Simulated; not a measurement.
Reaction (ligand exchange at a B–N bond): `BN(C)[SiH2][SiH3]` + dimethylamine → `BN(C)C` + `CN[SiH2][SiH3]`

Gas-phase electronic energies from the program, PBE0-D4/def2-TZVP geometries. CCSD(T)/CBS is the MP2 limit (def2-TZVPP, def2-QZVPP) plus CCSD(T) − MP2 in def2-TZVPP, frozen cores. DFT in def2-TZVPP. One conformer a species, not always the lowest.

`BN(C)[SiH2][SiH3]`:

```xyz
15

B     1.374   -0.831    0.497
N     0.713    0.388    0.366
C     1.319    1.642    0.799
Si   -0.897    0.517   -0.328
Si   -1.749   -1.559   -0.977
H     0.834   -1.836    0.126
H     2.472   -0.864    0.977
H     2.311    1.450    1.210
H     1.417    2.340   -0.038
H     0.711    2.127    1.569
H    -0.834    1.449   -1.492
H    -1.792    1.164    0.676
H    -1.874   -2.477    0.183
H    -0.900   -2.187   -2.022
H    -3.106   -1.324   -1.546
```

`CNC`:

```xyz
10

C    -0.949   -0.728    0.172
N     0.478   -0.508    0.134
C     0.828    0.806   -0.353
H    -1.165   -1.709    0.600
H    -1.347   -0.717   -0.847
H    -1.505    0.031    0.750
H     0.871   -0.649    1.055
H     0.526    0.898   -1.401
H     1.911    0.943   -0.310
H     0.351    1.633    0.201
```

`BN(C)C`:

```xyz
12

B     1.243    0.315    0.923
N     0.154    0.039    0.114
C     0.187    0.137   -1.327
C    -1.133   -0.376    0.625
H     1.125    0.207    2.110
H     2.273    0.653    0.414
H    -0.046   -0.829   -1.790
H     1.177    0.453   -1.654
H    -0.552    0.863   -1.687
H    -1.411   -1.360    0.229
H    -1.099   -0.432    1.711
H    -1.917    0.332    0.331
```

`CN[SiH2][SiH3]`:

Z-matrix (Å, degrees):
```
C
N 1 1.448
H 1 1.093 2 109.5
H 1 1.093 2 110.8 3 -117.7
H 1 1.098 2 113.9 3 120.2
Si 2 1.722 1 122.6 3 -37.9
H 2 1.008 1 113.6 3 171.6
Si 6 2.354 2 115.3 1 -62.4
H 6 1.491 2 108.4 1 58.0
H 6 1.489 2 107.1 1 176.3
H 8 1.490 6 110.9 2 -61.9
H 8 1.490 6 111.2 2 177.7
H 8 1.491 6 110.9 2 57.6
```

```tsv
level	ΔE (kJ/mol)
r2SCANh-D4	-12.0
r2SCAN0-D4	-11.3
r2SCAN0	-11.9
LC-ωPBE	-13.1
CCSD/def2-SVP	-9.7
HF/def2-TZVPP	-11.2
MP2/CBS(def2)	-9.9
CCSD/CBS(def2)	-10.3
```

Question: What does CCSD(T)/CBS give? (Estimate.)

Answer: Computed: -9.9 kJ/mol. The listed levels differ from it by -2.1, -1.4, -2.0, -3.2, 0.2, -1.3, 0.0, -0.4 kJ/mol.

Question: What do rigid-rotor, harmonic-oscillator terms from PBE0-D4/def2-TZVP frequencies (298.15 K, 1 bar) make of the CCSD(T)/CBS value? (Estimate.)

Answer: the program gave: ΔZPE = -1.2 kJ/mol, ΔH = -10.3 kJ/mol, ΔS = 7 J/(mol·K), ΔG = -12.4 kJ/mol.

Largest T1 diagnostic among the species: 0.013.

The D4 term adds +3.3 kJ/mol with B3LYP and +1.7 kJ/mol with PBE0; it sums over pairs of atoms, weighted by their polarisabilities, and B3LYP, whose exchange is more repulsive, gets the larger term. Leaving LDA and LC-ωPBE aside and taking each functional with its dispersion term where it has one, the values, not all of them listed here, spread over 3.4 kJ/mol, from CAM-B3LYP-D4 to ωB97M-V.

B3LYP here is the variant with VWN-RPA as its local correlation; programs differ in this.

CCSD(T)/CBS has its own doubt, a few kJ/mol and more with outer-core shells, so smaller differences from it don't rank the levels.

Wall-clock times of runs on species here (10 to 15 atoms): PBE0-D4/def2-TZVPP single point (4 runs), 1.8 to 6 s each on 2 to 4 threads; LC-wPBE/def2-TZVPP single point, 4 s on 4 threads; r2SCANh-D4/def2-TZVPP single point (4 runs), 2.5 to 11 s each on 2 to 4 threads; B97M-V/def2-TZVPP single point (4 runs), 4.3 to 20 s each on 2 to 4 threads; MP2/def2-QZVPP single point (4 runs), 12 to 55 s each on 2 to 4 threads; PBE0-D4/def2-TZVP vibrational analysis (4 runs), 67 s to 5 min each on 2 to 4 threads. The processor was Arm Neoverse V1 (where recorded). Some hosts were shared, and the program was a development build.
